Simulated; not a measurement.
Reaction (formal exchange of groups at the Si–C bond): `Cl[SiH2]C1=CS1` + `[NH2][AlH][SiH2]O` → `[NH2][AlH][SiH2][SiH2]Cl` + `OC1=CS1`

Calculated with an electronic-structure code (gas phase, PBE0-D4/def2-TZVP geometries, no zero-point term in ΔE). CCSD(T)/CBS adds triple-zeta CCSD(T) − MP2 to the extrapolated MP2 energy (def2 sets, frozen cores). DFT in def2-TZVPP. Each species was taken in one conformer, which may not be the lowest.

CCSD(T)/CBS gives +39.6 kcal/mol.

Another level gave +29.6 kcal/mol. Which?
A. ωB97M-V/def2-TZVPP
B. ωB97X-V/def2-TZVPP
C. PBE-D4/def2-TZVPP
D. PBE0/def2-TZVPP

C. PBE-D4 29.6, PBE0 32.0, ωB97X-V 35.1, ωB97M-V 37.1 kcal/mol.

Largest T1 diagnostic among the species: 0.013.

In def2-TZVPP, CCSD(T) changes the Hartree–Fock value by −4.6 kcal/mol (the triples alone add −0.8 kcal/mol) and MP2 changes it by −1.6 kcal/mol. The D4 term adds −1.1 kcal/mol with B3LYP and −0.6 kcal/mol with PBE0; it sums over pairs of atoms, weighted by their polarisabilities, and B3LYP, whose exchange is more repulsive, gets the larger term. From PBE to PBE0 (25 % exact exchange), in def2-TZVPP and without D4, ΔE moves by +1.8 kcal/mol.

B3LYP here is the variant with VWN-RPA as its local correlation; programs differ in this.

CCSD(T)/CBS has its own doubt, a few kJ/mol and more with outer-core shells, so smaller differences from it don't rank the levels.

Wall-clock times of runs on species here (6 to 12 atoms): PBE-D4/def2-TZVPP single point (4 runs), 1.9 to 4 s each on 2 to 4 threads; PBE0-D4/def2-TZVP vibrational analysis (3 runs), 61 s to 3.8 min each on 2 threads. They ran on Arm Neoverse V1 or Arm Neoverse V2. The hosts were shared, and the program was a development build.
